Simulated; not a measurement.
Values are calculated unless marked as measured or tabulated.
Ionisation of the protactinium ion Pa3+, [Rn] 5f2, to Pa4+, [Rn] 5f1, under several functionals. Dirac Kohn-Sham, spin-unpolarised, spherical densities, finite nucleus; open shells are shared between the two j in proportion to 2j + 1; a radial shooting solver on a logarithmic mesh with Libxc functionals.

| functional | E(Pa3+) (hartree) | Exc (hartree) | IE (eV) | -e(HOMO) (eV) | <r> HOMO (bohr) | IE error (eV) |
|---|---|---|---|---|---|---|
| AM05 | -27271.9590 | -455.0886 | 30.841 | 23.800 | 1.505 | -0.059 |
| exchange-only LDA | -27261.7877 | -444.8246 | 29.396 | 22.434 | 1.524 | -1.504 |
| SOGGA | -27277.6084 | -460.7813 | 30.730 | 23.703 | 1.508 | -0.170 |
| Wu-Cohen GGA | -27283.4547 | -466.6806 | 30.817 | 23.789 | 1.508 | -0.083 |
| exchange-only PBE | -27279.5206 | -462.7005 | 29.461 | 22.513 | 1.529 | -1.439 |

NIST Atomic Spectra Database: 30.9 eV (semi-empirical). Closest: AM05. The Delta-SCF values span 1.44 eV, the total energies 21.67 hartree. The highest occupied level is 5f7/2. Spin polarisation and multiplet splitting are left out, so open shells lie too high by an amount that depends on their filling. Sharing an open shell by 2j + 1 raises it above the true ground level by a part of the spin-orbit splitting, which enters the differences from NIST.

Beside tabulated values, note that spin-unpolarised runs miss the spin-polarisation part of the exchange energy of open shells.

Cost: 10 timed runs behind this needed 0.23 to 0.26 s of wall time each (median 0.25 s), on one thread of Arm Neoverse N1. The hosts were shared with other jobs, which can slow a run.
